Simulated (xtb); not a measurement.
The aim was a calculation of disilylmethane (CH8Si2), singlet, at a GFN2-xTB geometry, atoms displaced at random by about 0.06 Å a coordinate with GFN2-xTB in xtb.

The xtb input:
```
$ xtb mol.xyz --gfn 2 --chrg 0 --uhf 0 --ohess --alpb dmo --json

# file mol.xyz
11

Si     1.49708757     0.66333063    -0.02103836
C      0.22859855    -0.81481043    -0.22440401
Si    -1.58695209    -0.45564618     0.15274879
H      2.75825122     0.16736003    -0.23856912
H      1.19932615     1.74060776    -1.03054450
H      1.27480552     1.37276672     1.33862813
H      0.42290346    -1.45498529     0.53539752
H      0.38461519    -1.24167555    -1.06882694
H     -2.02138357     0.57003462    -0.89783229
H     -1.75742966     0.31637598     1.47679860
H     -2.25959490    -1.62054640     0.03707947
```

Output, abridged:

```
   ID    Z sym.   atoms
    1   14 Si     1, 3
    2    6 C      2
    3    1 H      4-11

           -------------------------------------------------
          |                Calculation Setup                |
           -------------------------------------------------

########################################################################
[ERROR] Program stopped due to fatal error
-2- Could not setup defaults
-1- solv_model_loadInternalParam: solvent: 'dmo' is not parametrized
########################################################################
```

What went wrong, and how is it mended?

The solvent name is misspelt. The program stops before any SCF cycle: `-1- solv_model_loadInternalParam: solvent: 'dmo' is not parametrized`. Mend: a solvent from the ALPB list, or none as in the mended run.
```diff
-$ xtb mol.xyz --gfn 2 --chrg 0 --uhf 0 --ohess --alpb dmo --json
+$ xtb mol.xyz --gfn 2 --chrg 0 --uhf 0 --ohess --json
```
The mended run, in the gas phase, relaxes the displaced start (`--ohess`) and converges to -9.66526 Eh at the optimised geometry.
